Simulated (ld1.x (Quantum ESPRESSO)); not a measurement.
## Configuration tests for Ce (PAW)

ld1.x (Quantum ESPRESSO) 7.5 input, shortened:

```
&input
   title='Ce', zed=58., rel=2, dft='PZ', iswitch=3,
   config='[Xe] 4f1 5d1 6s1.5 6p0', rel_dist='average'
 /
 &inputp
   pseudotype=3, lpaw=.true., tm=.true., lloc=-2, rcloc=3.00,
   nlcc=.true., rcore=2.20,
   which_augfun='BESSEL', rmatch_augfun=2.35
 /
6
5S  1  0   2.00   0.00  2.15  2.75  0.0
6S  2  0   1.50   0.00  2.15  2.75  0.0
5P  2  1   6.00   0.00  2.70  3.60  0.0
6P  3  1   0.00   0.00  2.70  3.60  0.0
5D  3  2   1.00   0.00  2.95  3.35  0.0
5D  3  2   0.00   0.95  2.95  3.35  0.0
 &test
   configts(1)='5s2 5p6 5d1 6s1.5 6p0'
 /
```

Open shells are filled in proportion to 2j + 1 (rel_dist='average').

Energies are relative to the spin-unpolarised reference configuration 5s2 5p6 5d1 6s1.5 6p0; without spin polarisation the order of configurations can differ from experiment. Not all tests gave a result: test run stopped at test 5 of 7 (negative rho), 1 before it not solved. Left out of the table: 5s2 5p6 5d1 6s0 6p2 (solver errors, printed error -612 eV).

```csv
valence configuration,charge,ΔE all-electron (eV),error AE − PS (meV)
5s2 5p6 5d1 6s2 6p0,0,-2.526,+0.3
5s2 5p6 5d1 6s1 6p0,+1,3.744,+0.3
5s2 5p6 5d1 6s0 6p0,+2,15.089,+2.7
```

Levels in the configuration 5s2 5p6 5d1 6s0 6p0:

```json
{"level": "5s j=1/2", "all-electron (eV)": "-53.550", "pseudo (eV)": "-53.540"}
{"level": "5p j=1/2", "all-electron (eV)": "-38.057", "pseudo (eV)": "-38.051"}
{"level": "5p j=3/2", "all-electron (eV)": "-35.222", "pseudo (eV)": "-35.217"}
{"level": "5d j=3/2", "all-electron (eV)": "-15.183", "pseudo (eV)": "-15.190"}
{"level": "5d j=5/2", "all-electron (eV)": "-14.919", "pseudo (eV)": "-14.926"}
```

These tests converged, but a pseudo level misses the all-electron one widely, so the file describes the atom poorly there or has found another state: 5s2 5p6 5d1 6s1 6p0: empty 6p by 4.0 eV; 5s2 5p6 5d1 6s0 6p0: empty 6p by 5.7 eV (a node warning on the way).

The ghost test of this file was not conclusive.

Timing: the run behind this took 2.7 s (wall time) on one thread (processor not recorded).
